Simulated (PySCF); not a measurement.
**Structure elucidation problem**

An unknown has the formula C3H5ClF2Si. Its calculated NMR data are:

$^{1}$H NMR (600 MHz, computed): δ 5.58 (m, 1H), 5.00 (m, 2H), 3.51 (m, 1H), 3.01 (m, 1H).

$^{13}$C{$^{1}$H} NMR (computed): δ 90.1 (CH, 2C), 46.0 (CH2).

PySCF calculation with NMR shieldings at PBE0/pcSseg-1/GIAO and geometry: GFN2-xTB; relativity neglected, equivalent nuclei averaged, a single conformation, isolated molecule.

δ = σ(ref) − σ, references computed at the same level: $^{1}$H and $^{13}$C against TMS.

Question: Propose a structure and justify it.

Answer: 
Rings plus π bonds: 1 (1 ring in the answer). 2 carbon signals for 3 carbons: some carbons are equivalent by symmetry or fast rotation. Carbon types of the structure: 2 × CH, 1 × CH2, leaving 1 H on heteroatoms. δC 90.1: sp3 CH bonded to F and Si; pulled downfield by the heteroatom. δC 46.0: sp3 CH2 in a ring; aliphatic region, no heteroatom directly attached. δH 5.58: hydrogen on a silicon bonded to 2 C, Cl, in a 4-membered ring. δH 5.00: hydrogen on an sp3 CH bonded to F and Si; its carbon carries F, hence the downfield position. δH 3.51, 3.01: hydrogen on an sp3 CH2 in a ring.

Structure: `F[C@@H]1C[C@H](F)[Si@@H]1Cl`.

This is the structure that produced the data.

Splittings by $^{19}$F in the carbon and heteronuclear signals aren't shown, as no couplings were computed. Shifts are as computed. Against solution values, carbons near 30 ppm lie about +3 ppm off and those near 130 ppm about +5 ppm. Of 1211 compounds with measured shifts, 218 miss one by over three times the rms of a fit or turn the order of signals round; such compounds aren't used in these exercises. Multiplicities follow the n + 1 count of equivalent neighbours, as no J values were calculated; m marks all less simple cases, F and P coupling included.

Time and hardware: the PBE0/pcSseg-1 NMR shielding run behind this (12 atoms in its input) took 24 s of wall time on one thread of Arm Neoverse V2, with a peak memory of 0.73 GiB. The host was shared, so the time is rough.
